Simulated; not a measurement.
Reactions of C5H12O, SMILES `CC(C)(C)CO`.

Calculated with an electronic-structure code (gas phase, PBE0-D4/def2-TZVP geometries, no zero-point term in ΔE). CCSD(T)/CBS adds triple-zeta CCSD(T) − MP2 to the extrapolated MP2 energy (def2 sets, frozen cores). This one scheme is used for every species. DFT in def2-TZVPP. Elements past krypton have def2 core potentials. For Br, Ga, Te outer-core shells are correlated without core-valence functions, which leaves a few kJ/mol of doubt a bond. Scalar relativity is left out up to krypton. One conformer a species, not always the lowest.

```tsv
reaction	CCSD(T)/CBS(def2) (kcal/mol)
`CC(C)(C)CO` + `[NH2][Al]([F])[Br]` → `C[NH][Al]([F])[Br]` + `CC(C)CO`	?
`CC(C)(C)CO` + `[SiH3]N[SiH3]` → `CC(C)(C)N([SiH3])[SiH3]` + CH₃OH	11.6
`CC(C)(C)CO` + `[SiH3]N[SiH2]Cl` → `CN([SiH3])[SiH2]Cl` + `CC(C)CO`	?
`CC(C)(C)CO` + `[OH][GaH][F]` → `O[CH2][Ga]([OH])[F]` + `CC(C)C`	0.9
`CC(C)(C)CO` + `Cl[Si](Cl)(Cl)[TeH]` → `CC(C)(C)[Te][Si](Cl)(Cl)Cl` + CH₃OH	-0.6
`CC(C)(C)CO` + `O=CCO` → `O=CCOCO` + `CC(C)C`	6.6
`CC(C)(C)CO` + `C=CC` → `C=C(C)CC(C)(C)C` + H₂O	-13.3
`CC(C)(C)CO` + `O[SiH2]S` → `C[SiH](O)S` + `CC(C)CO`	-10.1
`CC(C)(C)CO` + `[NH2][Al]([OH])[SH]` → `C[NH][Al]([OH])[SH]` + `CC(C)CO`	?
```

(1) Fill in the missing values. (An estimate is asked.)

Largest T1 diagnostic: 0.015, for `[OH][GaH][F]`.

Results:

(1) The program gave: `CC(C)(C)CO` + `[NH2][Al]([F])[Br]` → `C[NH][Al]([F])[Br]` + `CC(C)CO`: +13.0 kcal/mol; `CC(C)(C)CO` + `[SiH3]N[SiH2]Cl` → `CN([SiH3])[SiH2]Cl` + `CC(C)CO`: +11.8 kcal/mol; `CC(C)(C)CO` + `[NH2][Al]([OH])[SH]` → `C[NH][Al]([OH])[SH]` + `CC(C)CO`: +13.0 kcal/mol.

Wall-clock times of runs on species here (3 to 24 atoms): PBE0-D4/def2-TZVPP single point (23 runs), 0.2 to 7.5 s each on 2 to 6 threads, plus one NVIDIA H100 GPU for 4 of the runs; PBE0-D4/def2-TZVP vibrational analysis (16 runs), 0.8 s to 10 min each on 2 to 4 threads. They ran on various AMD EPYC, Arm Neoverse and Intel Xeon processors (where recorded). Some hosts and some GPUs were shared, so the times are rough. The program was a development build.
